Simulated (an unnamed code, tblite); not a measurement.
Spin states of Fe(1,2-C2B9H11)(CO)3 (C₅H₁₁B₉FeO₃), each relaxed with PBE-D4/def2-SVP in the unnamed code. Electronic energies in the gas phase.

The xTB rows come from tblite. Single mean-field runs in def2-TZVP are fitted with def2-universal-jkfit.

Singlet geometry:

Cartesian coordinates in Å:
```
Fe -0.2859 -0.4711 -1.5526
C -0.9087 -0.9858 0.4104
B 0.0553 1.4090 -0.5664
B 0.3653 0.6697 2.2152
B -0.6000 1.6519 1.0816
B -1.2435 0.1207 1.6807
B 1.5870 -0.2207 1.2655
C -1.2989 0.5324 0.0149
B 0.0854 -1.0380 1.7857
B 1.4643 0.2585 -0.4517
B 0.7438 -1.3204 0.1480
B 1.1598 1.4640 0.8319
H -1.6920 -1.7521 0.3487
H -0.1045 2.3987 -1.2408
H 0.5331 1.0113 3.3616
H -1.2022 2.6691 1.3203
H -2.2913 0.0054 2.2630
H 2.6551 -0.5325 1.7373
H -2.3292 0.7349 -0.3049
H -0.0206 -1.9773 2.5345
H 2.4736 0.3444 -1.1135
H 1.1175 -2.4607 0.0059
H 1.9092 2.4002 0.9813
C -0.1136 0.6703 -2.8960
O 0.0214 1.3640 -3.8109
C -1.7480 -1.2214 -2.2618
O -2.7002 -1.7059 -2.7072
C 0.8205 -1.6433 -2.2798
O 1.5473 -2.3751 -2.8009
```

Triplet geometry:

```
atom    x (Å)    y (Å)    z (Å)
 Fe1   0.2127  -1.2482  -1.1572
  C2   0.0023  -0.9188   1.1161
  B3  -0.9838   0.5315  -0.9636
  B4  -0.3633   1.7557   1.6003
  B5  -1.6931   1.0984   0.5844
  B6  -1.0484   0.1508   1.9385
  B7   1.1412   1.5671   0.6596
  C8  -1.2966  -0.5210   0.3781
  B9   0.7133   0.3597   1.9227
 B10   0.7842   0.9021  -0.9481
 B11   1.3826  -0.2170   0.3475
 B12  -0.3582   2.0297  -0.1583
 H13   0.0617  -1.9257   1.5508
 H14  -1.7982   0.6196  -1.8561
 H15  -0.5285   2.6438   2.4017
 H16  -2.8572   1.4156   0.5783
 H17  -1.6914  -0.2625   2.8690
 H18   2.0898   2.2944   0.8386
 H19  -2.1083  -1.2608   0.3370
 H20   1.3721   0.1315   2.9071
 H21   1.4585   1.2767  -1.8826
 H22   2.4751  -0.7000   0.5366
 H23  -0.5740   3.1198  -0.6339
 C24  -0.1444  -0.9915  -2.9149
 O25  -0.3414  -0.7764  -4.0313
 C26  -0.3182  -3.1614  -0.9872
 O27  -0.4324  -4.2371  -1.3974
 C28   1.8855  -1.7095  -1.6463
 O29   2.9585  -1.9665  -1.9894
```

Run but left out: HF/STO-3G (triplet: ⟨S²⟩ 3.35, where a pure state has 2.00).

Only these spin states were relaxed. Higher spins weren't run and may lie lower.

```csv
level,triplet − singlet (kcal/mol),lowest of these
GFN1-xTB,39.9,singlet
HF/def2-TZVP,-8.1,triplet
r2SCAN-D4/def2-TZVP,46.2,singlet
r2SCANh-D4/def2-TZVP,42.6,singlet
```

(1) Estimate the rows for GFN2-xTB, PBE-D4/def2-TZVP, B97M-V/def2-TZVP, PBE0-D4/def2-TZVP.

(2) How do the metal–ligand distances follow the spin state?

## Answers

(1) 
```csv
level,triplet − singlet (kcal/mol),lowest of these
GFN2-xTB,49.8,singlet
PBE-D4/def2-TZVP,50.3,singlet
B97M-V/def2-TZVP,42.6,singlet
PBE0-D4/def2-TZVP,41.0,singlet
```

The xTB methods have no spin-polarisation term.

(2) 
```tsv
state	donor atoms	mean metal–ligand distance (Å)	range (Å)	Mulliken spin on the metal (PBE0)
singlet	8	2.009	1.77–2.19	0
triplet	8	2.093	1.80–2.31	1.87
```

⟨S²⟩ at PBE0-D4/def2-TZVP: singlet 0.00 (pure 0.00), triplet 2.07 (pure 2.00).

Timing (inputs of 29 atoms): wall time on AMD EPYC 7R13, plus one NVIDIA H100 GPU. For example: PBE-D4/def2-TZVP single point in the unnamed code (2 runs), 4.5 to 8.5 s each on one NVIDIA H100 GPU, with 2 threads; PBE0-D4/def2-TZVP single point in the unnamed code (2 runs), 7.5 to 8 s each on one NVIDIA H100 GPU, with 2 threads; B97M-V/def2-TZVP single point in the unnamed code (2 runs), 6 to 12 s each on one NVIDIA H100 GPU, with 2 threads; r2SCANh-D4/def2-TZVP single point in the unnamed code (2 runs), 6.5 to 14 s each on one NVIDIA H100 GPU, with 2 threads; PBE-D4/def2-SVP relaxation in the unnamed code (2 runs), 46 to 66 s each on one NVIDIA H100 GPU, with 2 threads. Each time covers all that its run computed. The hosts and some GPUs were shared, and the unnamed code was a development build.
